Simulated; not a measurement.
Reactions of Cl$_{2}$FNbS (`[F][Nb](=[S])([Cl])[Cl]`).

Program: an electronic-structure code. Geometries: PBE0-D4/def2-TZVP. ΔE: electronic, gas phase. CCSD(T)/CBS adds triple-zeta CCSD(T) − MP2 to the extrapolated MP2 energy (def2 sets, frozen cores). This one scheme is used for every species. DFT in def2-TZVPP. B3LYP here is the variant with VWN-RPA as its local correlation; programs differ in this. def2 core potentials past Kr. For Nb outer-core shells are correlated without core-valence functions, which leaves a few kJ/mol of doubt a bond. One conformer a species, not always the lowest.

```tsv
reaction	r2SCAN-D4 (eV)	CCSD/CBS(def2) (eV)	B3LYP-D4 (eV)	PBE-D4 (eV)	CCSD(T)/CBS(def2) (eV)
`[F][Nb](=[S])([Cl])[Cl]` + HCl → `[S]=[Nb]([Cl])([Cl])[Cl]` + H–F	0.11	-0.01	0.07	0.08	-0.05
`[F][Nb](=[S])([Cl])[Cl]` + H₂O → `[OH][Nb]([F])(=[S])[Cl]` + HCl	0.14	0.17	0.14	0.15	0.20
`[F][Nb](=[S])([Cl])[Cl]` + CH₄ → `[CH3][Nb]([F])(=[S])[Cl]` + HCl	1.80	1.65	1.78	1.76	1.70
`[F][Nb](=[S])([Cl])[Cl]` + NH₃ → `[NH2][Nb]([F])(=[S])[Cl]` + HCl	0.61	0.54	0.57	0.59	0.56
`[F][Nb](=[S])([Cl])[Cl]` + H–F → `[F][Nb]([F])(=[S])[Cl]` + HCl	-0.12	-0.01	-0.09	-0.09	0.03
`[F][Nb](=[S])([Cl])[Cl]` + H₂O → `[OH][Nb](=[S])([Cl])[Cl]` + H–F	0.25	0.16	0.22	0.24	0.16
`[F][Nb](=[S])([Cl])[Cl]` + `O[Si](F)(Cl)O[SiH3]` → `[OH][Nb](=[S])([Cl])[Cl]` + `F[Si](F)(Cl)O[SiH3]`	-0.15	-0.23	-0.16	-0.12	-0.22
`[F][Nb](=[S])([Cl])[Cl]` + NH₃ → `[NH2][Nb](=[S])([Cl])[Cl]` + H–F	0.69	0.51	0.63	0.64	0.49
`[F][Nb](=[S])([Cl])[Cl]` + `NB(F)S` → `[NH2][Nb]([F])(=[S])[Cl]` + `FB(S)Cl`	0.86	0.84	0.87	0.81	0.84
```

Largest T1 diagnostic: 0.023, for `[NH2][Nb]([F])(=[S])[Cl]`.

Wall times of runs on species here (2 to 10 atoms): PBE-D4/def2-TZVPP single point (17 runs), 0.2 to 3.4 s each on 2 to 4 threads, plus one NVIDIA H100 GPU for one of the runs; PBE0-D4/def2-TZVP vibrational analysis (15 runs), 0.8 s to 2.7 min each on 2 to 4 threads. They ran on various AMD EPYC, Arm Neoverse and Intel Xeon processors (where recorded). Some hosts and some GPUs were shared, so the times are rough. The program was a development build.
